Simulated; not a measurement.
The hydrogen ion H0.75+, configuration 1s(up 0.25, down 0) (fractional occupations, a model configuration).

Calculated with a radial shooting solver on a logarithmic mesh with Libxc functionals: scalar-relativistic Kohn-Sham, BLYP, spin-polarised, spherical densities, point nucleus.

Energy parts (Ry):
| part | energy |
|---|---|
| total | -0.32548 |
| kinetic | 0.32549 |
| electron-nucleus | -0.57042 |
| Hartree | 0.04486 |
| exchange-correlation | -0.12540 |

Orbitals (lengths in bohr, moments of r in powers of bohr; <r^-3> diverges for s and p1/2):
\begin{tabular}{lrrr}
orbital & occ. & eigenvalue (Ry) & <r^-3> \\ \hline
1s up & 0.25 & -1.23932 & - \\
\end{tabular}

The highest occupied level is 1s up at -16.862 eV. Spin moment in Bohr magnetons: 0.25. Summed over all electrons, <r^2> = 0.5635 bohr^2, which gives a Langevin (diamagnetic) susceptibility term of -0.446 x 10^-6 cm^3/mol. The density falls to 0.001 e/bohr^3 at r = 2.09 bohr.

Run time: the run behind this needed 0.03 s of wall time on one thread (processor not recorded).
